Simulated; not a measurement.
Md41+, configuration [Kr] 4d10 4f14. All-electron calculation, scalar-relativistic Kohn-Sham, PBE, spin-polarised, spherical densities, finite nucleus; Fermi nuclear charge, rms radius 5.89 fm (estimated from 0.836 A^(1/3) + 0.57 fm). Program: a radial shooting solver on a logarithmic mesh with Libxc functionals.

Local quantities along the radius. ELF = 1/(1 + alpha^2) is the electron localisation function; alpha = (tau - tau_W)/tau_unif compares the Pauli kinetic energy density with that of the uniform gas (summed over spins). tau is taken from the large components.

r (bohr)	ELF	alpha
0.0006419	1.000	0.01532
0.0007295	1.000	0.01629
0.0008291	1.000	0.01740
0.0009424	1.000	0.01870
0.001071	1.000	0.02023
0.001217	1.000	0.02204
0.001384	0.999	0.02419
0.001572	0.999	0.02678
0.001787	0.999	0.02994
0.002031	0.999	0.03383
0.002309	0.999	0.03868
0.002624	0.998	0.04481
0.002982	0.997	0.05268
0.003389	0.996	0.06295
0.003821	0.994	0.07559
0.004343	0.991	0.09364
0.004936	0.986	0.1184
0.00561	0.977	0.1532
0.006377	0.961	0.2025
0.007247	0.930	0.2736
0.008237	0.876	0.3761
0.009362	0.786	0.5221
0.01064	0.658	0.7207
0.01209	0.517	0.9659
0.01374	0.404	1.216
0.01562	0.343	1.385
0.01775	0.341	1.391
0.02018	0.396	1.236
0.02293	0.496	1.008
0.02607	0.610	0.7989
0.02963	0.700	0.6553
0.03367	0.745	0.5852
0.03827	0.742	0.5900
0.04349	0.683	0.6807
0.04943	0.566	0.8751
0.05618	0.430	1.151
0.06386	0.353	1.354
0.07258	0.375	1.292
0.08249	0.485	1.030
0.09375	0.617	0.7879
0.1066	0.692	0.6666
0.1211	0.684	0.6799
0.1376	0.579	0.8534
0.1564	0.413	1.192
0.1778	0.324	1.443
0.2021	0.386	1.262
0.2278	0.538	0.9261
0.259	0.676	0.6916
0.2943	0.734	0.6023
0.3345	0.723	0.6193
0.3802	0.645	0.7414
0.4321	0.489	1.023
0.4911	0.275	1.623
0.5582	0.102	2.963
0.6344	0.025	6.270
0.721	0.004	15.55
0.8195	0.000	45.92
0.9314	0.000	164.8
1.059	0.000	736.8
1.203	0.000	4239

On this mesh the ELF has minima near r = 0.018, 0.064, 0.18 bohr, which separate the shells, and maxima near 0.034 (0.74), 0.11 (0.69), 0.29 (0.73).

The calculation behind this took 0.3 s of wall time on one thread of Arm Neoverse N1. The host was shared with other jobs, which can slow a run.
